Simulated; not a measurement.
All-electron atom: neutral flerovium in [Rn] 5f14 6d10 7s2 7p2 (a chosen configuration; the ground configuration is not known). Calculated with a radial shooting solver on a logarithmic mesh with Libxc functionals: Dirac Kohn-Sham, LDA (Slater exchange, Perdew-Wang correlation), spin-unpolarised, spherical densities, point nucleus; open shells fill j = l - 1/2 first.

Radial electron density D(r) = 4 pi r^2 rho(r):

r (bohr)  D(r) (e/bohr)
0.001404          118.5
0.001949          150.1
0.002706          181.2
0.003787          205.5
0.005257          213.8
0.007298          203.1
0.01021           181.9
0.01418           175.7
0.01968           200.6
0.02754           230.7
0.03823           216.5
0.05307           192.9
0.07426           226.6
0.1031            220.9
0.1431            166.7
0.2002            186.1
0.278             132.2
0.3859            77.82
0.54              74.89
0.7496            44.66
1.041             24.24
1.456             13.31
2.021             6.269
2.806             2.186
3.927            0.4897
5.451           0.06996
7.567          0.005083
10.59         0.0001200

D(r) has 5 maxima, at r = 0.00513, 0.0296, 0.0864, 0.205, 0.468 bohr, and minima at 0.0130, 0.0522, 0.149, 0.402 bohr, inside which lie 2.29, 10.48, 30.25, 63.77 electrons.

Timing: the run behind this took 0.33 s of wall time on one thread (processor not recorded).
